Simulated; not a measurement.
All-electron atom: the bromine ion Br+ in [Ar] 3d9.75 4s2 4p4 5s0.25 (fractional occupations, a model configuration).

Calculated with a radial shooting solver on a logarithmic mesh with Libxc functionals: Dirac Kohn-Sham, PBEsol, spin-unpolarised, spherical densities, finite nucleus; open shells fill j = l - 1/2 first; Fermi nuclear charge, rms radius 4.1629 fm.

Energy parts (hartree):
total: -2603.72081
kinetic: 2669.76256
electron-nucleus: -6272.27128
Hartree: 1088.67451
exchange-correlation: -89.88660

Orbitals (lengths in bohr, moments of r in powers of bohr; <r^-3> diverges for s and p1/2):
orbital  occ.  eigenvalue (hartree)  <r^-3>   <1/r>
1s1/2       2             -489.4928       -   35.64
2s1/2       2             -64.23494       -   7.950
2p1/2       2             -57.92008       -   7.919
2p3/2       4             -56.17655    1297   7.660
3s1/2       2              -9.31410       -   2.610
3p1/2       2              -7.11838       -   2.494
3p3/2       4              -6.86565   189.8   2.432
3d3/2       4              -3.05477   24.14   2.176
3d5/2    5.75              -3.01432   23.35   2.160
4s1/2       2              -1.18583       -  0.8283
4p1/2       2              -0.71322       -  0.6978
4p3/2       2              -0.69077   16.92  0.6832
5s1/2    0.25              -0.22417       -  0.2765

The highest occupied level is 5s1/2 at -6.100 eV. The density falls to 0.001 e/bohr^3 at r = 3.93 bohr.

The run behind this took 0.08 s (wall time) on one thread (processor not recorded).
